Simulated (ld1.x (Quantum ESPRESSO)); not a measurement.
## Er: PAW pseudisation with PBE, scalar-relativistic reference atom.

ld1.x (Quantum ESPRESSO) 7.5 input, shortened:

```
&input
   title='Er', zed=68., rel=1, dft='PBE', iswitch=3,
   config='[Xe] 4f11 5d1 6s1 6p0'
 /
 &inputp
   pseudotype=3, lpaw=.true., tm=.true., lloc=-1, rcloc=3.05,
   nlcc=.true., new_core_ps=.true.,
   which_augfun='BG', rmatch_augfun=1.45
 /
6
6S  1  0   1.00   0.00  1.85  2.45  0.0
6S  1  0   0.00   2.20  1.85  2.45  0.0
6P  2  1   0.00   0.00  3.35  3.60  0.0
6P  2  1   0.00   1.60  3.35  3.60  0.0
5D  3  2   1.00   0.00  2.05  2.80  0.0
5D  3  2   0.00   0.25  2.05  2.80  0.0
 &test
   configts(1)='5d1 6s1 6p0'
 /
```

Q: Does this generation succeed?

A: No. ld1.x (Quantum ESPRESSO) 7.5 stopped with "new_paw_hamiltonian: negative rho": the spherical valence density built from the smooth waves and the augmentation charge turned negative at some radius.

Timing: the calculation behind this lasted 0.27 s of wall time on one thread (processor not recorded).
